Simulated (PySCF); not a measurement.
Isomers of C9H11Cl, one GFN2-xTB conformer each. Single-point energies are computed at PBE0/pcSseg-1 (PySCF, gas phase, no added dispersion term), electronic only.

```json
{"SMILES": "CCC#CC1=C[C@@H](Cl)CC1", "GFN2-xTB relative energy (kJ/mol)": "31.5"}
{"SMILES": "C=CC1=C[C@H](CCl)CC=C1", "GFN2-xTB relative energy (kJ/mol)": "28.6"}
{"SMILES": "CCCC1=CC=C/C1=C/Cl", "GFN2-xTB relative energy (kJ/mol)": "0.0"}
{"SMILES": "C#C[C@H]1[C@@H]2CCC[C@H]1[C@H]2Cl", "GFN2-xTB relative energy (kJ/mol)": "35.2"}
```

Conformers: `[CH3:1][CH2:2][C:3]#[C:4][C:5]1=[CH:6][C@@H:7]([Cl:8])[CH2:9][CH2:10]1` with C5–C6–C7–Cl8 -104°, C6–C7–C9–C10 -21°, C7–C9–C10–C5 20°, C4–C5–C10–C9 168°; `[CH2:1]=[CH:2][C:3]1=[CH:4][C@H:5]([CH2:6][Cl:7])[CH2:8][CH:9]=[CH:10]1` with C1–C2–C3–C4 -170°, C4–C5–C6–Cl7 173°, C3–C4–C5–C6 91°, C4–C5–C8–C9 43°, C5–C8–C9–C10 -30°, C2–C3–C10–C9 -164°; `[CH3:1][CH2:2][CH2:3][C:4]1=[CH:5][CH:6]=[CH:7]/[C:8]1=[CH:9]/[Cl:10]` with C1–C2–C3–C4 -65°, C2–C3–C4–C5 101°.

**Question.** What does PBE0/pcSseg-1 give for the same structures?

**Answer.** 
```tsv
SMILES	PBE0/pcSseg-1 E (Eh)	PBE0/pcSseg-1 (kJ/mol)	GFN2-xTB (kJ/mol)	point group
C=CC1=C[C@H](CCl)CC=C1	-809.09417	0.0	28.6	C1
CCCC1=CC=C/C1=C/Cl	-809.09257	4.2	0.0	C1
CCC#CC1=C[C@@H](Cl)CC1	-809.07456	51.5	31.5	C1
C#C[C@H]1[C@@H]2CCC[C@H]1[C@H]2Cl	-809.05538	101.8	35.2	Cs
```

GFN2-xTB puts CCCC1=CC=C/C1=C/Cl lowest instead; measured from each level's own lowest isomer, the values differ by up to 66.6 kJ/mol (C#C[C@H]1[C@@H]2CCC[C@H]1[C@H]2Cl: 35.2 against 101.8). As drawn, the lowest has a C=C bond outside aromatic rings, which the highest lacks; the highest has a four-membered ring and a C≡C bond, which the lowest lacks. Neighbours about 10 kJ/mol apart or less (C=CC1=C[C@H](CCl)CC=C1 and CCCC1=CC=C/C1=C/Cl) can change places with a better method, another conformer or zero-point energy.

**Question.** Which frontier levels, dipoles and rotational constants go with these structures?

**Answer.** 
```
                           SMILES  HOMO (eV, PBE0/pcSseg-1)  LUMO (eV)  dipole (D)       A, B, C (MHz)
           C=CC1=C[C@H](CCl)CC=C1                     -6.38      -1.35        1.72  2888, 571.4, 522.4
               CCCC1=CC=C/C1=C/Cl                     -6.24      -2.08        0.49   1267, 1075, 650.3
           CCC#CC1=C[C@@H](Cl)CC1                     -6.72      -0.96        2.85  2776, 430.7, 396.2
C#C[C@H]1[C@@H]2CCC[C@H]1[C@H]2Cl                     -7.70       0.88        1.55  1726, 967.6, 790.2
```

**Question.** As an exercise, what shares would exp(−E/RT) give at 2000 K from these electronic energies alone (no entropy, no degeneracies)?

**Answer.** RT = 16.629 kJ/mol: C=CC1=C[C@H](CCl)CC=C1 54.8 %, CCCC1=CC=C/C1=C/Cl 42.6 %, CCC#CC1=C[C@@H](Cl)CC1 2.5 %, C#C[C@H]1[C@@H]2CCC[C@H]1[C@H]2Cl 0.1 %.

Cost: 4 timed runs behind this (PBE0/pcSseg-1 NMR shielding; inputs of 21 atoms) needed 30 to 73 s of wall time each, on one thread of AMD EPYC 9R45 or Arm Neoverse V1 (where recorded). Some hosts were shared, so the times are rough.
